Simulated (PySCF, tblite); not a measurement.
Isomers of C6H7O3P. All values are computed: GFN2-xTB (tblite) harmonic vibrations without scaling, gas phase. This tight-binding method is rough: wavenumbers can miss measured ones by several per cent, in bad cases by 10 to 20. One conformer each.

Electronic energies: PBE0/pcSseg-1 single points on the GFN2-xTB geometries (PySCF, gas phase).

```csv
SMILES,"electronic energy, lowest = 0 (kJ/mol)"
C=C[P@](=O)(O)c1ccoc1,0.0
COC(=O)c1occ(C)p1,35.8
COC(=O)c1ocpc1C,29.7
```

Q: How do GFN2-xTB zero-point energies change the relative energies?

A: 
```
               SMILES  ZPE (kJ/mol)  of it from modes above 1550 cm⁻¹  electronic (kJ/mol)  with ZPE, lowest = 0 (kJ/mol)  lowest mode (cm⁻¹)  rings
C=C[P@](=O)(O)c1ccoc1         311.2                             153.2                  0.0                            0.0                  33      1
      COC(=O)c1ocpc1C         316.8                             137.2                 29.7                           35.2                  25      1
    COC(=O)c1occ(C)p1         316.9                             137.2                 35.8                           41.5                  22      1
```

The zero-point energies span 5.7 kJ/mol, from `C=C[P@](=O)(O)c1ccoc1` to `COC(=O)c1occ(C)p1`. The order is unchanged.

Q: And how do the electronic energies of GFN2-xTB itself compare?

A: `C=C[P@](=O)(O)c1ccoc1` 0.0; `COC(=O)c1ocpc1C` 112.0; `COC(=O)c1occ(C)p1` 103.3 kJ/mol, lowest = 0. Against the energies above, taken from the same isomer `C=C[P@](=O)(O)c1ccoc1`, the largest difference is 82.3 kJ/mol.

Wall times with 17 atoms in the input, where recorded: PBE0/pcSseg-1 NMR shielding in PySCF (3 runs), 38 to 96 s each. They ran on one thread of AMD EPYC or Arm Neoverse V2 (where recorded). Each time covers all that its run computed. Some hosts were shared with other jobs.
